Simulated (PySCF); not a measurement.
1,1,1,3,3,3-hexafluoro-2-propanol, C3H2F6O.
Cartesian coordinates in Å at the GFN2-xTB level; atoms count from 1:
```
atom  x, y, z in Å
O1    -0.3985    1.4733   -0.6245
C2    -0.0781    0.4336    0.2344
C3    -1.0116   -0.7829    0.0393
F4    -0.9068   -1.6534    1.0431
F5    -2.2845   -0.3518    0.0259
F6    -0.8081   -1.4378   -1.0965
C7     1.3878    0.0526   -0.0519
F8     1.7512   -1.0239    0.6535
F9     1.6099   -0.2113   -1.3316
F10    2.2015    1.0448    0.3062
H11   -1.3234    1.7386   -0.5243
H12   -0.1382    0.7175    1.3004
```

The calculation used PySCF 2.14.0, density-fitted response routines, TDDFT wB97X-D/def2-SVPD, vertical, gas phase, core orbitals frozen in the response.

Broadening: Gaussians 0.25 eV wide at half height, area fixed by f = 4.319×10⁻⁹ ∫ε dν̃. The cross-section is σ = 3.8235×10⁻²¹ ε cm², given in Mb (10⁻¹⁸ cm²). The width is an assumption, not a result. The curve ends short of the highest state used, and states not computed would add to its high-energy end.

(λ (nm), σ (Mb)): (116.2, 4.37), (117.4, 3.97), (118.6, 3.81), (119.7, 6.68), (120.9, 6.88), (122.1, 2.97), (123.3, 1.25), (124.5, 4.61), (125.6, 12.44), (126.8, 17.86), (128.0, 12.27), (129.2, 4.16), (130.4, 0.72), (131.5, 0.08), (132.7, 0.00), (133.9, 0.00), (135.1, 0.00), (136.3, 0.00), (137.4, 0.00), (138.6, 0.00), (139.8, 0.00), (141.0, 0.00), (142.2, 0.00), (143.3, 0.00), (144.5, 0.02), (145.7, 0.11), (146.9, 0.43), (148.1, 1.14), (149.2, 1.92), (150.4, 2.29), (151.6, 1.87), (152.8, 1.06), (154.0, 0.42), (155.2, 0.12), (156.3, 0.03), (157.5, 0.00)

Question: Locate the maxima and give the states behind the curve.

Answer: 150 nm (8.25 eV), ε about 600, made up of S1 (100%); 127 nm (9.78 eV), ε about 4700, made up of S2 (94%); 120 nm (10.30 eV), ε about 2000, made up of S4 (99%); 117 nm (10.63 eV), ε about 1200, made up of S5 (95%) (ε in L mol⁻¹ cm⁻¹; maxima over ε = 5, shares over 10%). The states used: S1 8.25 eV (f 0.0056); S2 9.78 eV (f 0.041); S3 9.85 eV (f 0.0031); S4 10.30 eV (f 0.018); S5 10.63 eV (f 0.010); S6 10.94 eV (f 0.022); S7 11.05 eV (f 0.013); S8 11.27 eV (f 0.0066).

Question: What would ε be at 9.78 eV, the highest of these maxima, with half the width (0.125 eV)?

Answer: About 9050 L mol⁻¹ cm⁻¹ against 4670, a factor of about 1.9; a lone state at its own centre would give exactly 2.

Question: Coming from long wavelengths, where does ε first pass 100 L mol⁻¹ cm⁻¹?

Answer: At about 154 nm (8.05 eV), 0.20 eV below S1.

One conformer stands for the species.

Time and hardware: the TDDFT wB97X-D/def2-SVPD run behind this (12 atoms in its input) took 1.8 min of wall time on one thread (processor not recorded).
